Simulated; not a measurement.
The numbers below are computed, except where a source is named.
Level of theory: scalar-relativistic Kohn-Sham, LB94 model potential, spin-unpolarised, spherical densities, finite nucleus; Fermi nuclear charge, rms radius of each element as measured or else 0.836 A^(1/3) + 0.57 fm (a radial shooting solver on a logarithmic mesh with Libxc functionals). Response by self-consistent Sternheimer equations with the Hartree and adiabatic LDA kernel, the relativistic mass of each level held fixed and spin-orbit coupling left out. For heavy and open-shell atoms this level of theory can miss by tens of per cent. Rank Md, Os+, Tc2+, Rb, Ca2+, In, Cf2+ (NIST ground configurations) by static dipole polarisability, largest first.

Answer. Rb 154.8, Md 76.07, In 48.33, Os+ 23.26, Cf2+ 10.53, Tc2+ 8.815, Ca2+ 3.392 bohr^3.

Time and hardware: 7 timed runs behind this took 0.19 to 0.87 s of wall time each (median 0.51 s), on one thread (processor not recorded).
